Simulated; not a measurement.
Reactions of `CCB(Cl)Cl`.

Isolated molecules relaxed with PBE0-D4/def2-TZVP; ΔE leaves out vibrations. CCSD(T)/CBS adds triple-zeta CCSD(T) − MP2 to the extrapolated MP2 energy (def2 sets, frozen cores). Small cases extrapolate CCSD(T) itself. DFT in def2-TZVPP. Triplets are unrestricted, without spin–orbit coupling. def2 core potentials past Kr. For Br, In outer-core shells are correlated without core-valence functions, which leaves a few kJ/mol of doubt a bond. Scalar relativity is left out up to krypton. Each species was taken in one conformer, which may not be the lowest.

```
                                                              reaction  CCSD(T)/CBS(def2) (kJ/mol)
                                      `CCB(Cl)Cl` → `ClBCl` + ethylene                         155
                          `CCB(Cl)Cl` + ethylene → `C=CCB(Cl)Cl` + CH₄                         -19
                                   `CCB(Cl)Cl` + H₂ → `CB(Cl)Cl` + CH₄                           ?
                                  `CCB(Cl)Cl` + H₂S → `CCB(S)Cl` + HCl                           ?
                          `CCB(Cl)Cl` → `CB(Cl)Cl` + `[CH2]` (triplet)                         429
          `CCB(Cl)Cl` + `F[CH2][InH2]` → `C[CH](F)[InH2]` + `CB(Cl)Cl`                         -18
`CCB(Cl)Cl` + `[CH3][In]([OH])[Cl]` → `CC[O][In]([CH3])[Cl]` + `ClBCl`                          84
                                 `CCB(Cl)Cl` + HBr → `CCB(Cl)Br` + HCl                           6
```

(1) Fill in the missing values. (An estimate is asked.)

Largest T1 diagnostic: 0.014, for `CC[O][In]([CH3])[Cl]`.

Extrapolated directly: `CCB(Cl)Cl` → `ClBCl` + ethylene.

## Answers

(1) The program gave: `CCB(Cl)Cl` + H₂ → `CB(Cl)Cl` + CH₄: -74.4 kJ/mol; `CCB(Cl)Cl` + H₂S → `CCB(S)Cl` + HCl: +10.6 kJ/mol.

Wall times of runs on species here (2 to 14 atoms): PBE0-D4/def2-TZVPP single point (17 runs), 0.05 to 4.5 s each on 2 to 4 threads, plus one NVIDIA H100 GPU for one of the runs; PBE0-D4/def2-TZVP vibrational analysis (16 runs), 0.15 s to 3.6 min each on 2 to 4 threads. They ran on various AMD EPYC, Arm Neoverse and Intel Xeon processors (where recorded). Some hosts and some GPUs were shared, so the times are rough. The program was a development build.
